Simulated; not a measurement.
Results of a calculation; reference values are marked as such.
Pu79+, 15 electrons, occupied as [Ne] 3s2 3p3 (the NIST ground configuration). Code: a radial shooting solver on a logarithmic mesh with Libxc functionals. Model: Dirac Kohn-Sham, PBE, spin-unpolarised, spherical densities, point nucleus; open shells are shared between the two j in proportion to 2j + 1.

Spin-orbit splittings of the eigenvalues, e(l+1/2) - e(l-1/2), with zeta = 2 splitting/(2l+1) and mean radii in bohr:

shell  occ.  splitting (eV)  zeta (eV)  <r> j=l-1/2  <r> j=l+1/2
2p        6            4358       2906      0.04365      0.05385
3p        3            1184      789.5       0.1240       0.1394
3d        0           256.5      102.6       0.1183       0.1229

The calculation behind this took 0.1 s on one thread (processor not recorded).
